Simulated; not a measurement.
```xyz
8

C    -0.824   -1.950   -1.020
C    -0.105   -1.347   -0.263
Se    1.009   -0.500    0.901
C     0.414    1.323    0.554
H    -1.459   -2.481   -1.689
H     0.592    1.574   -0.489
H    -0.640    1.418    0.805
H     1.013    1.962    1.202
```

Charge 0, multiplicity 1.

(1) List the CAM-B3LYP/def2-TZVPP orbital energies in eV (the Gaussian-basis code of the program). (Best estimate.)

Answers

(1) The calculation gave: Occupied: -12353.38, -1582.53, -1420.76, -1420.72, -1420.65, -279.71, -279.35, -278.84, -215.13, -159.29, -159.16, -158.93, -60.12, -60.09, -59.89, -59.79, -59.76, -23.93, -22.31, -20.06, -16.43, -14.28, -13.80, -12.96, -11.39, -10.50, -9.37, -7.61. Lowest empty: 0.69, 1.98, 2.18, 2.54, 2.83, 3.26, 3.82, 4.04.
